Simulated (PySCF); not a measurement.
A side-by-side comparison of computed properties.

First species: C7H8FN.
SMILES: `[H]/N=C1/C[C@@H](F)[C@H](C#C)C1`

Second species: C3H8N2Si.
SMILES with atom numbers: `[CH2:1]=[CH:2]/[CH:3]=[N:4]/[SiH2:5][NH2:6]` (hydrogens: H7, H8 on C1; H9 on C2; H10 on C3; H11, H12 on Si5; H13, H14 on N6)

Structure used (GFN2-xTB), in Å, numbered top down from 1:
```
atom  x, y, z in Å
C1    -2.444    0.883   -0.315
C2    -2.216   -0.071    0.581
C3    -0.895   -0.645    0.808
N4     0.127   -0.240    0.200
Si5    1.777   -0.724    0.219
N6     2.594    0.748    0.589
H7    -3.422    1.302   -0.477
H8    -1.632    1.265   -0.912
H9    -3.017   -0.470    1.189
H10   -0.866   -1.454    1.552
H11    2.225   -1.680    1.236
H12    1.966   -1.280   -1.129
H13    2.205    1.601    0.219
H14    3.597    0.764    0.498
```

Levels: wB97X-D/def2-SVPD for HOMO energy, LUMO energy, HOMO–LUMO gap and static isotropic polarisability; TDDFT wB97X-D/def2-SVPD for lowest singlet excitation; TDA wB97X-D/def2-SVPD for lowest triplet excitation (Tamm–Dancoff). Geometries: GFN2-xTB. All species are isolated and taken at one optimised geometry, non-relativistic unless stated; the electronic structure was computed with PySCF and density fitting.

Dipoles, sizes and rotational constants follow the conformer. The torsions of the flexible species, by atom-mapped SMILES:
- `[CH2:1]=[CH:2]/[CH:3]=[N:4]/[SiH2:5][NH2:6]`: C1–C2–C3–N4 2°, C3–N4–Si5–N6 -125°, H–N6–Si5–N4 -35°, H–N6–Si5–N4 -169°

The conformers of `[H]/N=C1/C[C@@H](F)[C@H](C#C)C1` aren't listed.

```tsv
property	column X	column Y
HOMO energy	-8.90 eV	-9.30 eV
LUMO energy	0.05 eV	1.39 eV
HOMO–LUMO gap	8.95 eV	10.69 eV
lowest singlet excitation	3.63 eV	5.20 eV
lowest triplet excitation (Tamm–Dancoff)	3.17 eV	4.54 eV
static isotropic polarisability	81.0 au	83.5 au
```

Task: Which column belongs to which species?

Result: Column X is the second species and column Y the first. The first has 17 atoms and 66 electrons, the second 14 and 54.

Task: How does each property change from the first species to the second?

Result: HOMO energy +0.40 eV; LUMO energy -1.34 eV; HOMO–LUMO gap -1.74 eV; lowest singlet excitation -1.57 eV; lowest triplet excitation (Tamm–Dancoff) -1.37 eV; static isotropic polarisability -2.5 au.

On the first: The principal polarisabilities are 73.6, 81.6 and 95.2 au; their mean is the isotropic value. In wavenumbers S1 is 41900 cm⁻¹ (1 eV = 8065.54 cm⁻¹).

On the second: The vertical singlet–triplet gap S1 − T1 is 0.46 eV (TDDFT singlet less Tamm–Dancoff triplet; S1: HOMO→LUMO, weight 0.95; T1: HOMO→LUMO, weight 0.91). The 8 singlets span 3.63 to 7.47 eV, and their oscillator strengths add up to 0.51.

Timing: of two timed runs behind this (TDDFT wB97X-D/def2-SVPD; inputs of 14 to 17 atoms), the shorter took 54 s of wall time and the longer 95 s, on one thread of Arm Neoverse N1 (where recorded). Some hosts were shared with other jobs.
